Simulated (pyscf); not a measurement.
Hydrogen shift: H₃Si–Si:–SiH₃ (SMILES [SiH3][Si][SiH3]) [singlet] -> H₂Si=SiH–SiH₃ (SMILES [SiH2]=[SiH][SiH3])

Gas phase, singlet surface, charge 0. Bonds broken: Si1–H4. Bonds formed: Si2–H4. Single points on ωB97X-D3(BJ)/def2-SVP structures (PySCF, gas phase). Correlated levels are frozen-core, on RHF or UHF. ΔMP2 is the change of the MP2 total energy from the triple- to the quadruple-zeta basis.

Transition state (Å):

```xyz
9

Si     1.2240     0.1111    -0.0938
Si    -0.6745     0.7071    -1.0233
Si    -1.6010     0.5738     1.1527
H     -0.3183    -0.8118    -1.2059
H      2.2631    -0.6636    -0.8404
H      1.7219     0.1979     1.3213
H     -3.0920     0.5316     1.0656
H     -1.1843    -0.5823     2.0071
H     -1.2106     1.8239     1.8749
```

One imaginary mode, 515i cm⁻¹; descent along it reached the two sides named.

| bond | change | reactant side (Å) | saddle | product side |
|---|---|---|---|---|
| Si1–H4 | breaks | 1.624 | 2.114 | 3.1 |
| Si2–H4 | forms | 1.860 | 1.571 | 1.486 |

Electronic energies relative to the reactant's lowest minimum found (kcal/mol):

| level | barrier | reaction energy | reverse barrier |
|---|---|---|---|
| ωB97X-D3(BJ)/def2-TZVP | 5.4 | -7.3 | 12.7 |
| PBE/def2-TZVP | 1.0 | -9.6 | 10.6 |
| r²SCAN/def2-TZVP | 1.3 | -11.3 | 12.6 |
| B3LYP-D3(BJ)/def2-TZVP | 5.2 | -7.9 | 13.1 |
| PBE0-D3(BJ)/def2-TZVP | 2.8 | -9.0 | 11.8 |
| M06-2X/def2-TZVP | 4.7 | -6.2 | 11.0 |
| ωB97M-D3(BJ)/def2-TZVP | 5.7 | -5.0 | 10.7 |
| HF/def2-TZVP | 16.2 | -3.8 | 20.0 |
| MP2/def2-QZVPP | 3.0 | -10.2 | 13.3 |
| CCSD/def2-TZVPP | 8.7 | -6.5 | 15.2 |
| CCSD(T)/def2-TZVPP | 6.3 | -8.1 | 14.4 |
| CCSD(T)/def2-TZVPP + ΔMP2(QZVPP) | 6.2 | -8.2 | 14.4 |

With CCSD(T)/def2-TZVPP + ΔMP2(QZVPP) energies and thermal terms (ideal gas, 1 atm, RRHO with modes under 100 cm⁻¹ raised to 100, one conformer, R ln 2 for rigid chiral ones), in kcal/mol:

```
T (K)  ΔH‡  ΔG‡    ΔH     ΔG
-----  ---  ---  ----  -----
298    5.0  5.4  -8.2   -8.6
600    4.4  6.0  -8.1   -9.1
900    3.9  7.0  -8.1   -9.6
1200   3.4  8.1  -8.1  -10.0
```

H₃Si–Si:–SiH₃ [singlet] lies 16.0 kcal/mol over its isomer cyclic H₆Si₃ (SMILES [SiH2]1[SiH2][SiH2]1), and others may lie lower still (electronic energy, ωB97M-D3(BJ)). H₂Si=SiH–SiH₃ lies 10.9 kcal/mol over its isomer cyclic H₆Si₃ (SMILES [SiH2]1[SiH2][SiH2]1), and others may lie lower still (electronic energy, ωB97M-D3(BJ)). One saddle was located; it need not be the lowest between these sides. The CCSD(T) − MP2 part came from the unnamed code, without density fitting, on the same reference.
